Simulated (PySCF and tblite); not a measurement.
5 regioisomers of C₇H₇NSi:

```tsv
isomer	SMILES
A	[CH:1]#[C:2][c:3]1[n:4][cH:5][cH:6][cH:7][c:8]1[SiH3:9]
B	[CH:1]#[C:2][c:3]1[cH:4][cH:5][c:6]([SiH3:7])[n:8][cH:9]1
C	[CH:1]#[C:2][c:3]1[cH:4][cH:5][n:6][cH:7][c:8]1[SiH3:9]
D	[CH:1]#[C:2][c:3]1[cH:4][n:5][cH:6][cH:7][c:8]1[SiH3:9]
E	[CH:1]#[C:2][c:3]1[cH:4][n:5][cH:6][c:7]([SiH3:8])[cH:9]1
```

Protocol: conformer search, at most 3 conformers an isomer, GFN2-xTB geometries, energies PBE0/pcSseg-1 (D3(BJ) added where defined), GIAO shieldings PBE0/pcSseg-1, weights at 298.15 K with GFN2-xTB thermal terms. Programs: PySCF with density fitting and tblite.

(1) What shifts does each isomer give (ppm)?

Unscaled ²⁹Si and ¹⁵N shifts at such levels can be off by tens of ppm; differences between conformers or isomers are more reliable. Shifts are unscaled: against experiment ¹³C can be off by 15 ppm or more and ¹H by 0.8 ppm. At least one structure keeps an imaginary mode at the tight-binding level. A nearly planar conformer is counted with its mirror image, so its weight may be doubled.

## Answers

(1) 
A: ¹H (against TMS): 8.98 (H5, 1H), 8.17 (H7, 1H), 7.33 (H6, 1H), 3.07 (H1, 1H). ¹³C (against TMS): 156.7 (C5), 152.9 (C3), 149.5 (C7), 136.0 (C8), 127.3 (C6), 90.8 (C1), 88.6 (C2). ²⁹Si (against TMS): -70.5 (Si9). ¹⁵N (against NH3): 363.9 (N4).

B: ¹H (against TMS): 9.24 (H9, 1H), 7.98 (H4, 1H), 7.83 (H5, 1H), 3.03 (H1, 1H). ¹³C (against TMS): 166.6 (C6), 159.5 (C9), 144.8 (C4), 135.8 (C5), 122.0 (C3), 92.3 (C1), 86.5 (C2). ²⁹Si (against TMS): -73.8 (Si7). ¹⁵N (against NH3): 380.9 (N8).

C: ¹H (against TMS): 9.14 (H7, 1H), 9.01 (H5, 1H), 7.61 (H4, 1H), 3.34 (H1, 1H). ¹³C (against TMS): 161.7 (C7), 157.2 (C5), 141.3 (C3), 133.3 (C8), 132.3 (C4), 96.7 (C1), 87.5 (C2). ²⁹Si (against TMS): -74.5 (Si9). ¹⁵N (against NH3): 361.3 (N6).

D: ¹H (against TMS): 9.18 (H4, 1H), 8.90 (H6, 1H), 7.65 (H7, 1H), 3.28 (H1, 1H). ¹³C (against TMS): 160.3 (C4), 153.9 (C6), 150.3 (C8), 134.7 (C7), 129.0 (C3), 95.7 (C1), 86.5 (C2). ²⁹Si (against TMS): -70.3 (Si9). ¹⁵N (against NH3): 361.9 (N5).

E: ¹H (against TMS): 9.10 (H4, 1H), 8.99 (H6, 1H), 8.25 (H9, 1H), 3.00 (H1, 1H). ¹³C (against TMS): 161.1 (C4), 160.2 (C6), 154.1 (C9), 129.2 (C7), 122.4 (C3), 91.7 (C1), 86.2 (C2). ²⁹Si (against TMS): -71.4 (Si8). ¹⁵N (against NH3): 356.8 (N5). H not on carbon is left out.


¹⁵N shifts are against a computed isolated NH3 molecule, about 20 ppm from the liquid.

The run behind this (16 atoms in its input) needed 7.4 min of wall time on one thread of Arm Neoverse N1, with a peak memory of 0.91 GiB. The host was shared, so the time is rough.
